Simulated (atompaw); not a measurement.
## Logarithmic derivatives: francium (Fr), PAW (atompaw)

francium, PAW, made with atompaw 4.2.0.5 (LDA (PW92), scalar-relativistic). Core [Xe] 4f14 5d10, reference 6s2 6p6 6d0 7s0.5 7p0.5. Waves: 6s (bound): rc 3.00 bohr; 7s (bound): rc 3.00 bohr; 6p (bound): rc 2.65 bohr; 7p (bound): rc 3.00 bohr; 6d (bound, empty): rc 3.00 bohr; 6d channel at 0.45 Ry: rc 3.00 bohr. Local part: bessel scheme, radius 2.25 bohr. Core correction: smooth core density matched at 2.20 bohr. Augmentation charge: sinc compensation charge, radius 2.75 bohr; PAW radius 3.00 bohr; waves and projectors: custom rrkj gramschmidtortho.

The phase is arctan(r·u′/u) with u = r·R(r), unwrapped; energies in Ry, scanned from -4 to 5 Ry. A pole is an energy at which the radial function vanishes at the test radius. The pseudo phase is shifted by a multiple of π to meet the all-electron one at the reference energy, and phase errors are pseudo minus all-electron; the curves can meet again beyond the range given. Levels narrower than the energy grid can be missing from the lists of poles.

```csv
channel,radius (bohr),reference energy (Ry),"poles, all-electron","poles, pseudo",unbroken range about the reference energy with phases within 0.05 rad,phase error 1 Ry above the reference energy (rad)
s,3.00,-0.20,"-1.96, 3.89","-1.96, 3.49",below 4.0,-0.008
p,3.00,-0.08,-0.37,"-0.37, 4.17",below 1.6,-0.004
d,3.00,-0.06,1.81,1.81,below 3.6,-0.000
```

Phases in the s channel:

```csv
E (Ry),all-electron,pseudo
-4.00,1.364,1.364
-3.76,1.351,1.351
-3.52,1.334,1.334
-3.28,1.311,1.311
-3.04,1.277,1.277
-2.80,1.214,1.214
-2.56,1.046,1.046
-2.32,-0.206,-0.206
-2.08,-1.459,-1.459
-1.84,-1.631,-1.631
-1.60,-1.701,-1.701
-1.36,-1.746,-1.746
-1.12,-1.784,-1.784
-0.88,-1.821,-1.821
-0.64,-1.863,-1.863
-0.40,-1.914,-1.914
-0.16,-1.981,-1.981
0.08,-2.077,-2.077
0.32,-2.229,-2.230
0.56,-2.495,-2.497
0.80,-2.966,-2.974
1.04,-3.568,-3.581
1.28,-4.000,-4.014
1.52,-4.241,-4.253
1.76,-4.380,-4.391
2.00,-4.468,-4.480
2.24,-4.529,-4.541
2.48,-4.574,-4.587
2.72,-4.609,-4.624
2.96,-4.636,-4.654
3.20,-4.660,-4.682
3.44,-4.680,-4.707
3.68,-4.698,-4.732
3.92,-4.714,-4.760
4.16,-4.730,-4.793
4.40,-4.744,-4.841
4.64,-4.759,-4.924
4.88,-4.773,-5.152
```

Cost: the atompaw run behind this took 14 s (wall time) on one thread (processor not recorded).
